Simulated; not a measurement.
Reactions of C3H7FGe, SMILES `CC(F)=[CH][GeH3]`.

Computed with an electronic-structure code on PBE0-D4/def2-TZVP structures; ΔE is electronic, products minus reactants. CCSD(T)/CBS is the MP2 limit (def2-TZVPP, def2-QZVPP) plus CCSD(T) − MP2 in def2-TZVPP, frozen cores. This one scheme is used for every species. Double bonds are as drawn, so ΔE can hold a change between cis and trans. Functionals use def2-TZVPP. For Ge outer-core shells are correlated without core-valence functions, which leaves a few kJ/mol of doubt a bond. Scalar relativity is left out up to krypton. Each species was taken in one conformer, which may not be the lowest. Close contacts that the SMILES don't draw, and that count in the energies: O···B 1.68 Å in `BCO`.

```json
{"reaction": "`C/C(F)=[CH]/[GeH3]` + `OB(S)Cl` → `CSB(O)Cl` + `F/C=[CH]/[GeH3]`", "ωB97X-V (kcal/mol)": "8.0", "CCSD(T)/CBS(def2) (kcal/mol)": "7.4"}
{"reaction": "`C/C(F)=[CH]/[GeH3]` + `BC[SiH2]Cl` → `Cl[SiH2][GeH3]` + `BC/C=C(/C)F`", "ωB97X-V (kcal/mol)": "6.7", "CCSD(T)/CBS(def2) (kcal/mol)": "7.2"}
{"reaction": "`C/C(F)=[CH]/[GeH3]` + `[GeH3][SiH2][GeH2][SiH2][GeH3]` → `[GeH3][SiH2][GeH2][SiH2][GeH2][GeH3]` + `C=C(C)F`", "ωB97X-V (kcal/mol)": "-10.6", "CCSD(T)/CBS(def2) (kcal/mol)": "-11.5"}
{"reaction": "`C/C(F)=[CH]/[GeH3]` + `[GeH3][GeH2][GeH2][GeH3]` → `[GeH3][GeH2][GeH2][GeH2][GeH3]` + `C=C(C)F`", "ωB97X-V (kcal/mol)": "-10.6", "CCSD(T)/CBS(def2) (kcal/mol)": "-11.5"}
{"reaction": "`C/C(F)=[CH]/[GeH3]` + `BCO` → `B[CH2][GeH3]` + `C/C(F)=C\\O`", "ωB97X-V (kcal/mol)": "-5.0", "CCSD(T)/CBS(def2) (kcal/mol)": "-5.5"}
{"reaction": "`C/C(F)=[CH]/[GeH3]` + `OB(O)F` → `O[B](F)[GeH3]` + `C/C(F)=C\\O`", "ωB97X-V (kcal/mol)": "50.9", "CCSD(T)/CBS(def2) (kcal/mol)": "53.1"}
{"reaction": "`C/C(F)=[CH]/[GeH3]` + `CC` → `C[CH2][GeH3]` + `C=C(C)F`", "ωB97X-V (kcal/mol)": "3.3", "CCSD(T)/CBS(def2) (kcal/mol)": "2.8"}
{"reaction": "`C/C(F)=[CH]/[GeH3]` + `N[SiH](F)F` → `F[SiH](F)[NH][GeH3]` + `C=C(C)F`", "ωB97X-V (kcal/mol)": "-4.2", "CCSD(T)/CBS(def2) (kcal/mol)": "-3.9"}
{"reaction": "`C/C(F)=[CH]/[GeH3]` + `O[Si]S` → `CS[Si]O` + `F/C=[CH]/[GeH3]`", "ωB97X-V (kcal/mol)": "6.8", "CCSD(T)/CBS(def2) (kcal/mol)": "6.1"}
{"reaction": "`C/C(F)=[CH]/[GeH3]` + `N[SiH](O)O` → `O[SiH](O)[NH][GeH3]` + `C=C(C)F`", "ωB97X-V (kcal/mol)": "-4.3", "CCSD(T)/CBS(def2) (kcal/mol)": "-3.9"}
```

Largest T1 diagnostic: 0.015, for `O[Si]S`.

Wall-clock times of runs on species here (5 to 20 atoms): PBE0-D4/def2-TZVPP single point (25 runs), 0.65 to 12 s each on 2 to 6 threads, plus one NVIDIA H100 GPU for 5 of the runs; MP2/def2-QZVPP single point (19 runs), 4.8 to 35 s each on 2 to 6 threads, plus one NVIDIA H100 GPU for 5 of the runs; CCSD(T)/def2-QZVPP single point (6 runs), 6 s to 9 min each on 2 threads, plus one NVIDIA H100 GPU for 4 of the runs; PBE0-D4/def2-TZVP vibrational analysis (15 runs), 20 s to 3.8 min each on 2 to 4 threads, plus one NVIDIA H100 GPU for one of the runs. They ran on various AMD EPYC, Arm Neoverse and Intel Xeon processors (where recorded). Some hosts and some GPUs were shared, so the times are rough. The program was a development build.
